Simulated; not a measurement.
C2+, 4 electrons, occupied as 1s1.5 2s2 3s0.5 (fractional occupations, a model configuration).

All-electron calculation, scalar-relativistic Kohn-Sham, PBE, spin-polarised, spherical densities, finite nucleus; open shells are filled with parallel spins first; Fermi nuclear charge, rms radius 2.4702 fm. Program: a radial shooting solver on a logarithmic mesh with Libxc functionals.

Energy parts (eV):
total: -838.172
kinetic: 836.938
electron-nucleus: -1827.159
Hartree: 248.528
exchange-correlation: -96.479

Orbitals (lengths in bohr, moments of r in powers of bohr):
1s up: occ. 1; eigenvalue (eV) -345.8765; <r^2> 0.09207
1s down: occ. 0.5; eigenvalue (eV) -335.7096; <r^2> 0.09431
2s up: occ. 1; eigenvalue (eV) -47.9137; <r^2> 1.864
2s down: occ. 1; eigenvalue (eV) -47.2102; <r^2> 1.888
3s up: occ. 0.5; eigenvalue (eV) -14.7449; <r^2> 13.64

The highest occupied level is 3s up at -14.745 eV. The electron density at the nucleus is 108.5 e/bohr^3 (large components only). Spin moment in Bohr magnetons: 1. The density falls to 0.001 e/bohr^3 at r = 3.71 bohr. The spin density at the nucleus is 33.96 e/bohr^3 (1s 33.45, 2s 0.07, 3s 0.45).

Cost: the run behind this took 0.11 s on one thread (processor not recorded).
